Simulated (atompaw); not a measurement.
**molybdenum (Mo) PAW (atompaw): all-electron and pseudo phase curves**

```
Element                 : Mo
Generator               : atompaw 4.2.0.5
Type                    : PAW
Functional              : PBE
Relativity              : scalar-relativistic
Frozen core             : [Ar] 3d10
Valence charge          : 14
Reference configuration : 4s2 4p6 4d5 5s0.75 5p0 (charge +0.25)
Partial waves           : 4s (bound): rc 1.80 bohr; 5s (bound): rc 2.25 bohr; 4p (bound): rc 1.70 bohr; 5p (bound, empty): rc 2.25 bohr; 4d (bound): rc 2.25 bohr; 4d channel at 1.05 Ry: rc 2.25 bohr
Local potential         : bessel scheme, radius 2.05 bohr
Core correction         : smooth core density matched at 2.10 bohr
Augmentation charge     : gaussian compensation charge, radius 1.90 bohr; PAW radius 2.25 bohr; waves and projectors: custom rrkj vanderbiltortho
```

The phase is arctan(r·u′/u) with u = r·R(r), unwrapped; energies in Ry, scanned from -7 to 5 Ry. A pole is an energy at which the radial function vanishes at the test radius. The pseudo phase is shifted by a multiple of π to meet the all-electron one at the reference energy, and phase errors are pseudo minus all-electron; the curves can meet again beyond the range given. Levels narrower than the energy grid can be missing from the lists of poles.

Q: For each channel, where are the poles, and over which energies does the pseudopotential scatter like the atom?

A:

```json
{"channel": "s", "radius (bohr)": "2.26", "reference energy (Ry)": "-0.40", "poles, all-electron": "-4.71, 4.78", "poles, pseudo": "-4.71, 4.30", "unbroken range about the reference energy with phases within 0.05 rad": "the whole range", "phase error 1 Ry above the reference energy (rad)": "-0.009"}
{"channel": "p", "radius (bohr)": "2.26", "reference energy (Ry)": "-0.16", "poles, all-electron": "-2.66", "poles, pseudo": "-2.66", "unbroken range about the reference energy with phases within 0.05 rad": "below 1.6", "phase error 1 Ry above the reference energy (rad)": "+0.005"}
{"channel": "d", "radius (bohr)": "2.26", "reference energy (Ry)": "-0.39", "poles, all-electron": "0.57", "poles, pseudo": "0.57", "unbroken range about the reference energy with phases within 0.05 rad": "the whole range", "phase error 1 Ry above the reference energy (rad)": "-0.000"}
```

Phases in the p channel:

```json
{"E (Ry)": "-7.00", "all-electron": "1.383", "pseudo": "1.385"}
{"E (Ry)": "-6.52", "all-electron": "1.373", "pseudo": "1.375"}
{"E (Ry)": "-6.04", "all-electron": "1.362", "pseudo": "1.363"}
{"E (Ry)": "-5.56", "all-electron": "1.347", "pseudo": "1.349"}
{"E (Ry)": "-5.08", "all-electron": "1.327", "pseudo": "1.329"}
{"E (Ry)": "-4.60", "all-electron": "1.299", "pseudo": "1.301"}
{"E (Ry)": "-4.12", "all-electron": "1.249", "pseudo": "1.251"}
{"E (Ry)": "-3.64", "all-electron": "1.121", "pseudo": "1.124"}
{"E (Ry)": "-3.16", "all-electron": "-0.143", "pseudo": "-0.139"}
{"E (Ry)": "-2.68", "all-electron": "-1.560", "pseudo": "-1.560"}
{"E (Ry)": "-2.20", "all-electron": "-1.703", "pseudo": "-1.703"}
{"E (Ry)": "-1.72", "all-electron": "-1.769", "pseudo": "-1.768"}
{"E (Ry)": "-1.24", "all-electron": "-1.820", "pseudo": "-1.820"}
{"E (Ry)": "-0.76", "all-electron": "-1.874", "pseudo": "-1.874"}
{"E (Ry)": "-0.28", "all-electron": "-1.941", "pseudo": "-1.941"}
{"E (Ry)": "0.20", "all-electron": "-2.037", "pseudo": "-2.037"}
{"E (Ry)": "0.68", "all-electron": "-2.194", "pseudo": "-2.191"}
{"E (Ry)": "1.16", "all-electron": "-2.492", "pseudo": "-2.478"}
{"E (Ry)": "1.64", "all-electron": "-3.077", "pseudo": "-3.024"}
{"E (Ry)": "2.12", "all-electron": "-3.766", "pseudo": "-3.693"}
{"E (Ry)": "2.60", "all-electron": "-4.165", "pseudo": "-4.106"}
{"E (Ry)": "3.08", "all-electron": "-4.364", "pseudo": "-4.317"}
{"E (Ry)": "3.56", "all-electron": "-4.477", "pseudo": "-4.436"}
{"E (Ry)": "4.04", "all-electron": "-4.550", "pseudo": "-4.511"}
{"E (Ry)": "4.52", "all-electron": "-4.600", "pseudo": "-4.563"}
{"E (Ry)": "5.00", "all-electron": "-4.639", "pseudo": "-4.601"}
```

Cost: the atompaw run behind this took 4.8 s of wall time on one thread (processor not recorded).
